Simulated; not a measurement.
At2+, configuration [Xe] 4f14 5d10 6s1 6p3 7s1 (not the ground configuration). Calculated with a radial shooting solver on a logarithmic mesh with Libxc functionals: scalar-relativistic Kohn-Sham, BP86, spin-polarised, spherical densities, point nucleus; open shells are filled with parallel spins first (spin-orbit coupling, left out, can overturn this in heavy ions).

Local quantities along the radius. ELF = 1/(1 + alpha^2) is the electron localisation function; alpha = (tau - tau_W)/tau_unif compares the Pauli kinetic energy density with that of the uniform gas (summed over spins). tau is taken from the large components.

r (bohr),ELF,alpha
0.0005886,1.000,0.01910
0.0006907,1.000,0.01974
0.0008106,1.000,0.02052
0.0009436,1.000,0.02144
0.001107,0.999,0.02263
0.001299,0.999,0.02411
0.001525,0.999,0.02598
0.00179,0.999,0.02834
0.002083,0.999,0.03119
0.002445,0.999,0.03504
0.002869,0.998,0.04011
0.003367,0.998,0.04689
0.003951,0.997,0.05615
0.0046,0.995,0.06833
0.005398,0.993,0.08656
0.006334,0.987,0.1134
0.007433,0.977,0.1543
0.008654,0.956,0.2141
0.01016,0.911,0.3131
0.01192,0.819,0.4703
0.01398,0.666,0.7081
0.01641,0.490,1.021
0.01911,0.371,1.303
0.02242,0.334,1.411
0.02631,0.392,1.247
0.03088,0.522,0.9574
0.03623,0.658,0.7215
0.04218,0.732,0.6054
0.0495,0.733,0.6033
0.05809,0.643,0.7448
0.06817,0.476,1.049
0.08,0.357,1.343
0.09313,0.383,1.268
0.1093,0.539,0.9244
0.1282,0.682,0.6835
0.1505,0.702,0.6508
0.1766,0.562,0.8831
0.2056,0.346,1.374
0.2413,0.310,1.492
0.2831,0.509,0.9815
0.3323,0.688,0.6733
0.3899,0.710,0.6386
0.4539,0.600,0.8157
0.5327,0.393,1.243
0.6251,0.315,1.474
0.7336,0.469,1.064
0.8609,0.648,0.7374
1.002,0.667,0.7071
1.176,0.563,0.8818
1.38,0.428,1.155
1.62,0.400,1.226
1.886,0.492,1.016
2.213,0.568,0.8719
2.597,0.485,1.030
3.047,0.328,1.431
3.576,0.301,1.525
4.163,0.457,1.091
4.885,0.723,0.6183
5.733,0.885,0.3600
6.728,0.943,0.2454
7.895,0.962,0.1988
9.191,0.966,0.1872
10.79,0.959,0.2064

On this mesh the ELF has minima near r = 0.022, 0.080, 0.24, 0.63, 1.6, 3.6 bohr, which separate the shells, and maxima near 0.050 (0.73), 0.15 (0.70), 0.39 (0.71), 1.0 (0.67), 2.2 (0.57).

Self-consistent cycle (total energy in hartree, residual of the potential): 1: -22851.44637, 2e+01; 2: -22865.66952, 8e+00; 3: -22868.59854, 1e+00; 4: -22868.41128, 5e-01; 5: -22868.42980, 3e-02; 6: -22868.43745, 8e-03; 7: -22868.43752, 3e-03; 8: -22868.43752, 7e-04; 9: -22868.43753, 6e-05; 10: -22868.43753, 3e-05; 11: -22868.43753, 2e-06; 12: -22868.43753, 6e-08; 13: -22868.43753, 3e-08; 14: -22868.43753, 1e-08.

Time and hardware: the run behind this took 0.44 s of wall time on one thread (processor not recorded).
